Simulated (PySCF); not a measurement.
Successive ionisation energies of one element at GMP2 (screened spin-orbit), starting from the ion with 10 electrons. Calculated with PySCF 2.14, two-component X2C-1e (Gaussian nucleus, no Breit or QED terms), each ion in its own even-tempered basis; GMP2 freezes the deep shells of the larger ions and drops the highest virtual spinors; eV.

21797.6, 22190.9, 22619.1, 23019.3, 26365.4, 26861.1, 27540.3, 27948.7, 111173.3, 113053.4

Question: Which element is it?

Answer: Radon (Rn, Z = 86); the list starts at Rn⁷⁶⁺. The hydrogenic estimate 13.606 eV × (q + 1)²/n² with q = 76 and n = 2 gives 20167.0 eV for the first entry, a lower bound because the other electrons screen the nucleus only in part.
